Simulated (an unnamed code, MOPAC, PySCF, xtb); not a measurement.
Dimer: N2 (SMILES N#N) (first 2 atoms) with GeH4 (SMILES [GeH4]); geometry from B3LYP-D3(BJ)/def2-TZVP.
(charge 0, multiplicity 1):
```xyz
7

N     -0.44037     0.51232     0.14199
N     -0.11509     1.18972    -0.64870
Ge     0.10996    -0.34120     3.60034
H      1.33432     0.26691     2.90036
H      0.44345    -0.59419     5.07892
H     -0.26102    -1.66832     2.92419
H     -1.07136     0.63474     3.50305
```

```
level                                                     interaction energy (kcal/mol)  minus MP2/CBS(aug-cc-pVTZ, aug-cc-pVQZ) + ΔCCSD(T)/aug-cc-pVTZ   cost
--------------------------------------------------------  -----------------------------  --------------------------------------------------------------  -----
AM1                                                                                0.24                                                            0.83      -
GFN1-xTB                                                                          -7.95                                                           -7.36      -
PBE-D3(BJ)/def2-TZVPPD                                                            -0.74                                                           -0.15     ×1
BLYP-D4/def2-TZVPPD                                                               -0.13                                                            0.46     ×1
revPBE/def2-TZVPPD                                                                 0.53                                                            1.12   ×0.9
revPBE-D4/def2-TZVPPD                                                             -0.12                                                            0.47   ×0.9
B3LYP-D3(BJ)/def2-TZVPPD                                                          -0.63                                                           -0.04     ×2
PBE0-D4/def2-TZVPPD                                                               -0.53                                                            0.06     ×2
M06-2X/def2-TZVPPD                                                                -0.47                                                            0.12      -
B2PLYP-D3(BJ)/def2-TZVPPD                                                         -0.54                                                            0.05     ×2
MP2/6-31G*                                                                        -0.10                                                            0.49      -
SCS-MP2/aug-cc-pVDZ                                                               -0.31                                                            0.28      -
CCSD/aug-cc-pVDZ                                                                  -0.31                                                            0.28      -
MP2/CBS(aug-cc-pVTZ, aug-cc-pVQZ) + ΔCCSD(T)/aug-cc-pVTZ                          -0.59                                                            0.00  ×300*
```

 The comparison column counts from a level with limits of its own.

The rows run from -7.95 (GFN1-xTB) to 0.53 kcal/mol (revPBE/def2-TZVPPD). The dispersion term adds -0.64 in revPBE-D4.

Interaction energies are E(AB) − E(A) − E(B) at the monomers' geometry in the complex; basis-set methods are counterpoise corrected.

Correlated levels freeze the cores. Filled d and f shells under p-block atoms count as core. CBS(a, b) extrapolates the correlation energy as X⁻³ and adds the Hartree–Fock energy of set b. Rows in 6-31G* carry no dispersion term and start afresh at each structure (6-31G* with six Cartesian d functions); the Pople sets are all-electron and without relativity. MP2/6-31G* freezes PySCF's default core, which leaves 3d correlated. The state reached by AM1 isn't checked.

Codes used: the unnamed code with Gaussian orbitals; MOPAC for AM1 (differences of heats of formation); PySCF for 6-31G* rows, M06-2X, the dispersion terms; xtb for the GFN methods. Each number belongs to the level named beside it.

Costs are rough ratios of core time to PBE/def2-TZVPPD (about 3 s over the structures, on one shared machine); a dash marks a level with no comparable run of its own. A star marks coupled-cluster runs past 200 virtual orbitals, where the program's memory plan changes under this machine's limit, so their costs aren't comparable with smaller runs.
